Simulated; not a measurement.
All-electron atom: Os3+ in [Xe] 4f14 5d5. All-electron calculation, scalar-relativistic Kohn-Sham, BP86, spin-polarised, spherical densities, point nucleus; open shells are filled with parallel spins first (spin-orbit coupling, left out, can overturn this in heavy ions). Program: a radial shooting solver on a logarithmic mesh with Libxc functionals.

Unscreened Slater integrals over Kohn-Sham orbitals (cm^-1). They are taken over the spin-up orbitals.

F0(5d,5d): 123950
F2(5d,5d): 65119
F4(5d,5d): 43263
F0(5d,5p): 140980
F2(5d,5p): 69850
G1(5d,5p): 83502
G3(5d,5p): 51733
F0(5d,4f): 159240
F2(5d,4f): 37355
F4(5d,4f): 17502
G1(5d,4f): 13282
G3(5d,4f): 12040
G5(5d,4f): 9506.5
F0(5d,5s): 146700
G2(5d,5s): 53913
F0(5p,5p): 169710
F2(5p,5p): 91679
F0(5p,4f): 208190
F2(5p,4f): 65601
G2(5p,4f): 27127
G4(5p,4f): 22333
F0(5p,5s): 181120
G1(5p,5s): 120880
F0(4f,4f): 361690
F2(4f,4f): 176820
F4(4f,4f): 111980
F6(4f,4f): 80864
F0(4f,5s): 234100
G3(4f,5s): 34695
F0(5s,5s): 195990

Derived for the open shells (J is the average intra-shell exchange parameter used in DFT+U). 5d: Racah B = F2/49 - 5 F4/441 = 838.5 cm^-1, C = 35 F4/441 = 3434 cm^-1, C/B = 4.10, F4/F2 = 0.664, J = (F2 + F4)/14 = 7742 cm^-1.

Time and hardware: the run behind this took 0.41 s on one thread (processor not recorded).
